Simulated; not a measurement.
Reactions of `BO[SiH2]S[SiH3]`.

Program: an electronic-structure code. Geometries: PBE0-D4/def2-TZVP. ΔE: electronic, gas phase. CCSD(T)/CBS is the MP2 limit (def2-TZVPP, def2-QZVPP) plus CCSD(T) − MP2 in def2-TZVPP, frozen cores. This one scheme is used for every species. DFT in def2-TZVPP. For Br, Ge, Se outer-core shells are correlated without core-valence functions, which leaves a few kJ/mol of doubt a bond. Scalar relativity is left out up to krypton. Each species was taken in one conformer, which may not be the lowest.

```csv
reaction,r2SCAN-D4 (kJ/mol)
`BO[SiH2]S[SiH3]` + `[SiH3]C[SeH]` → `[SiH3]C[Se][SiH3]` + `BO[SiH2]S`,6
`BO[SiH2]S[SiH3]` + `O[SiH2][GeH3]` → `BO[SiH2][GeH3]` + `O[SiH2]S[SiH3]`,-7
`BO[SiH2]S[SiH3]` + `[SiH3]C#CS` → `[SiH3]C#CS[SiH3]` + `BO[SiH2]S`,3
`BO[SiH2]S[SiH3]` + `O[SiH](Cl)Cl` → `[SiH3]O[SiH](Cl)Cl` + `BO[SiH2]S`,-35
`BO[SiH2]S[SiH3]` + H₂O → `O[SiH2]S[SiH3]` + `BO`,-12
`BO[SiH2]S[SiH3]` + H–F → `F[SiH2]S[SiH3]` + `BO`,-50
`BO[SiH2]S[SiH3]` + `SBS` → `BSBS` + `O[SiH2]S[SiH3]`,55
`BO[SiH2]S[SiH3]` + HBr → `BO[SiH2]Br` + `[SiH3]S`,-24
`BO[SiH2]S[SiH3]` + H–F → `BO[SiH2]F` + `[SiH3]S`,-76
`BO[SiH2]S[SiH3]` + `CNCN` → `BN(C)CN` + `O[SiH2]S[SiH3]`,-25
```

Question: Give the CCSD(T)/CBS values in the same order. (Estimate.)

Answer: Computed: 4, -6, 2, -41, -5, -43, 56, -27, -74, -23 kJ/mol.

Largest T1 diagnostic: 0.015, for `BSBS`.

Wall times of runs on species here (2 to 14 atoms): PBE0-D4/def2-TZVPP single point (23 runs), 0.15 to 8.5 s each; PBE0-D4/def2-TZVP vibrational analysis (16 runs), 0.8 s to 8.5 min each. They ran on 2 to 4 threads of various AMD EPYC, Arm Neoverse and Intel Xeon processors (where recorded). Some hosts were shared with other jobs. The program was a development build.
